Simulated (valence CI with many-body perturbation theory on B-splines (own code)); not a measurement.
## Forbidden lines of Mc⁶⁴⁺

Method: relativistic CI+MBPT: five valence electrons over a frozen Dirac-Fock core [Kr] 4d10, a basis of 7 s, 7 p, 7 d, 7 f, 4 g, 2 h functions for each j, with the one-electron correlation potential Σ1, the two-electron term Σ2, the three-electron term Σ3, Breit, model QED; selected CI, second order for the rest (own B-spline code, finite nucleus).

No measured spectrum was set against this ion. As an estimate, large intervals hold to a few tenths of a per cent, small ones and those within an open d or f shell to about a per cent. Among the levels kept, up to 430 cm⁻¹ of a level comes from second order outside the variational space, and about a tenth of that is noise between levels of different J, which matters for small intervals. Only levels of the ground parity were solved; by the run's estimate the other parity begins above the list, which can be wrong where configurations are misplaced. The start configuration was taken from a lighter ion of the sequence.

Lines 51 to 100 of 120 in falling wavelength, among levels below 117.19 eV, chosen from the decays that carry over 1 % of a level's rate. Wavelengths and rates use the calculated energies. Electric multipoles are in the length gauge, E1 and E2 with the static RPA response of the core. S is in atomic units (e²a₀⁴ for E2 and M2, e²a₀⁶ for E3), for M1 in squared Bohr magnetons. Weak lines are less certain than strong ones. Lines between different terms over intervals too small for the method are left out, as are lines whose strength nearly cancels.

Levels are named by their leading jj configuration (3d3/2^4 stands for four electrons in 3d with j = 3/2), which in mixed levels can hold well under half, so a name can repeat and another be missing. Letters in brackets count levels of one name in rising energy.

| λ vac (nm) | Upper | Lower | Type | A (s⁻¹) | S (a.u.) |
| --- | --- | --- | --- | --- | --- |
| 28.75 | (4f5/2^3 4f7/2^2) J=7/2 [b] | (4f5/2^4 4f7/2) J=7/2 [b] | M1 | 1.68e+05 | 1.18e+00 |
| 28.56 | (4f5/2^3 4f7/2^2) J=9/2 [b] | (4f5/2^4 4f7/2) J=7/2 [b] | M1 | 2.05e+05 | 1.77e+00 |
| 28.32 | (4f5/2^3 4f7/2^2) J=13/2 [a] | (4f5/2^4 4f7/2) J=11/2 [a] | M1 | 4.52e+05 | 5.33e+00 |
| 28.30 | (4f5/2^3 4f7/2^2) J=5/2 [d] | (4f5/2^4 4f7/2) J=3/2 [b] | M1 | 7.79e+04 | 3.93e-01 |
| 28.28 | (4f5/2^3 4f7/2^2) J=5/2 [c] | (4f5/2^4 4f7/2) J=5/2 [b] | M1 | 1.24e+05 | 6.23e-01 |
| 27.91 | (4f5/2^3 4f7/2^2) J=11/2 [a] | (4f5/2^4 4f7/2) J=9/2 [a] | M1 | 8.57e+05 | 8.29e+00 |
| 27.91 | (4f5/2^4 4f7/2) J=7/2 [a] | (4f5/2^5) J=5/2 | M1 | 1.61e+06 | 1.03e+01 |
| 27.67 | (4f5/2^3 4f7/2^2) J=9/2 [d] | (4f5/2^4 4f7/2) J=9/2 [b] | M1 | 6.93e+04 | 5.44e-01 |
| 27.56 | (4f5/2^3 4f7/2^2) J=11/2 [c] | (4f5/2^4 4f7/2) J=9/2 [b] | M1 | 3.37e+05 | 3.14e+00 |
| 27.39 | (4f5/2^3 4f7/2^2) J=9/2 [c] | (4f5/2^4 4f7/2) J=7/2 [b] | M1 | 4.79e+05 | 3.65e+00 |
| 27.35 | (4f5/2^3 4f7/2^2) J=15/2 [a] | (4f5/2^4 4f7/2) J=15/2 | M1 | 1.25e+06 | 1.52e+01 |
| 26.81 | (4f5/2^4 4f7/2) J=5/2 [a] | (4f5/2^5) J=5/2 | M1 | 1.37e+06 | 5.88e+00 |
| 26.68 | (4f5/2^3 4f7/2^2) J=3/2 [a] | (4f5/2^4 4f7/2) J=1/2 | M1 | 1.12e+06 | 3.16e+00 |
| 26.57 | (4f5/2^3 4f7/2^2) J=5/2 [d] | (4f5/2^4 4f7/2) J=5/2 [b] | M1 | 9.25e+05 | 3.86e+00 |
| 26.56 | (4f5/2^3 4f7/2^2) J=1/2 | (4f5/2^4 4f7/2) J=1/2 | M1 | 3.11e+05 | 4.32e-01 |
| 26.17 | (4f5/2^4 4f7/2) J=3/2 [a] | (4f5/2^5) J=5/2 | M1 | 8.34e+05 | 2.22e+00 |
| 26.12 | (4f5/2^3 4f7/2^2) J=17/2 [a] | (4f5/2^4 4f7/2) J=15/2 | M1 | 9.69e+05 | 1.15e+01 |
| 26.12 | (4f5/2^3 4f7/2^2) J=5/2 [a] | (4f5/2^4 4f7/2) J=3/2 [a] | M1 | 8.74e+05 | 3.46e+00 |
| 26.11 | (4f5/2^3 4f7/2^2) J=13/2 [a] | (4f5/2^4 4f7/2) J=15/2 | M1 | 1.78e+04 | 1.65e-01 |
| 26.11 | (4f5/2^3 4f7/2^2) J=15/2 [b] | (4f5/2^4 4f7/2) J=13/2 | M1 | 6.45e+05 | 6.80e+00 |
| 26.04 | (4f5/2^3 4f7/2^2) J=7/2 [c] | (4f5/2^4 4f7/2) J=9/2 [b] | M1 | 3.66e+05 | 1.92e+00 |
| 25.73 | (4f5/2^3 4f7/2^2) J=9/2 [d] | (4f5/2^4 4f7/2) J=7/2 [b] | M1 | 1.83e+05 | 1.16e+00 |
| 25.61 | (4f5/2^3 4f7/2^2) J=9/2 [a] | (4f5/2^4 4f7/2) J=7/2 [a] | M1 | 2.61e+06 | 1.62e+01 |
| 25.51 | (4f5/2^3 4f7/2^2) J=5/2 [a] | (4f5/2^4 4f7/2) J=5/2 [a] | M1 | 1.09e+06 | 4.01e+00 |
| 25.39 | (4f5/2^3 4f7/2^2) J=7/2 [b] | (4f5/2^4 4f7/2) J=9/2 [a] | M1 | 8.07e+05 | 3.91e+00 |
| 25.38 | (4f5/2^3 4f7/2^2) J=13/2 [b] | (4f5/2^4 4f7/2) J=13/2 | M1 | 1.73e+05 | 1.47e+00 |
| 25.37 | (4f5/2^3 4f7/2^2) J=11/2 [b] | (4f5/2^4 4f7/2) J=13/2 | M1 | 7.40e+04 | 5.37e-01 |
| 25.24 | (4f5/2^3 4f7/2^2) J=9/2 [b] | (4f5/2^4 4f7/2) J=9/2 [a] | M1 | 5.30e+05 | 3.16e+00 |
| 25.13 | (4f5/2^3 4f7/2^2) J=3/2 [a] | (4f5/2^4 4f7/2) J=3/2 [a] | M1 | 6.54e+05 | 1.54e+00 |
| 25.12 | (4f5/2^3 4f7/2^2) J=9/2 [c] | (4f5/2^4 4f7/2) J=11/2 [a] | M1 | 2.28e+05 | 1.34e+00 |
| 25.09 | (4f5/2^3 4f7/2^2) J=5/2 [c] | (4f5/2^4 4f7/2) J=7/2 [b] | M1 | 1.67e+05 | 5.87e-01 |
| 25.05 | (4f5/2^3 4f7/2^2) J=7/2 [a] | (4f5/2^4 4f7/2) J=5/2 [a] | M1 | 1.54e+06 | 7.18e+00 |
| 25.03 | (4f5/2^3 4f7/2^2) J=1/2 | (4f5/2^4 4f7/2) J=3/2 [a] | M1 | 1.76e+06 | 2.04e+00 |
| 24.94 | (4f5/2^3 4f7/2^2) J=13/2 [b] | (4f5/2^4 4f7/2) J=11/2 [a] | M1 | 2.76e+04 | 2.22e-01 |
| 24.92 | (4f5/2^3 4f7/2^2) J=11/2 [b] | (4f5/2^4 4f7/2) J=11/2 [a] | M1 | 3.79e+05 | 2.61e+00 |
| 24.68 | (4f5/2^4 4f7/2) J=1/2 | (4f5/2^5) J=5/2 | E2 | 2.24e+02 | 3.67e-04 |
| 24.59 | (4f5/2^3 4f7/2^2) J=5/2 [a] | (4f5/2^4 4f7/2) J=7/2 [a] | M1 | 9.63e+05 | 3.18e+00 |
| 24.56 | (4f5/2^3 4f7/2^2) J=3/2 [a] | (4f5/2^4 4f7/2) J=5/2 [a] | M1 | 1.73e+05 | 3.80e-01 |
| 24.34 | (4f5/2^3 4f7/2^2) J=13/2 [c] | (4f5/2^4 4f7/2) J=11/2 [a] | M1 | 3.72e+05 | 2.78e+00 |
| 24.32 | (4f5/2^3 4f7/2^2) J=9/2 [c] | (4f5/2^4 4f7/2) J=9/2 [a] | M1 | 1.73e+04 | 9.20e-02 |
| 24.32 | (4f5/2^3 4f7/2^2) J=7/2 [c] | (4f5/2^4 4f7/2) J=7/2 [b] | M1 | 3.41e+05 | 1.46e+00 |
| 24.16 | (4f5/2^3 4f7/2^2) J=7/2 [a] | (4f5/2^4 4f7/2) J=7/2 [a] | M1 | 5.93e+05 | 2.48e+00 |
| 24.14 | (4f5/2^3 4f7/2^2) J=11/2 [b] | (4f5/2^4 4f7/2) J=9/2 [a] | M1 | 5.10e+04 | 3.19e-01 |
| 23.76 | (4f5/2^3 4f7/2^2) J=19/2 | (4f5/2^4 4f7/2) J=15/2 | E2 | 5.89e+01 | 7.96e-04 |
| 23.75 | (4f5/2^3 4f7/2^2) J=5/2 [b] | (4f5/2^4 4f7/2) J=3/2 [a] | M1 | 4.14e+05 | 1.23e+00 |
| 23.73 | (4f5/2^3 4f7/2^2) J=5/2 [d] | (4f5/2^4 4f7/2) J=7/2 [b] | M1 | 5.69e+05 | 1.69e+00 |
| 23.71 | (4f5/2^3 4f7/2^2) J=9/2 [d] | (4f5/2^4 4f7/2) J=11/2 [a] | M1 | 4.71e+05 | 2.33e+00 |
| 23.63 | (4f5/2^3 4f7/2^2) J=11/2 [c] | (4f5/2^4 4f7/2) J=11/2 [a] | M1 | 8.00e+04 | 4.69e-01 |
| 23.61 | (4f5/2^4 4f7/2) J=9/2 [a] | (4f5/2^5) J=5/2 | E2 | 1.40e+02 | 9.20e-04 |
| 23.54 | (4f5/2^3 4f7/2^2) J=3/2 [b] | (4f5/2^4 4f7/2) J=1/2 | M1 | 1.43e+05 | 2.76e-01 |

The run behind this took 7.7 min of wall time on one thread of Arm Neoverse V1. The host was shared with other jobs, which can slow a run.
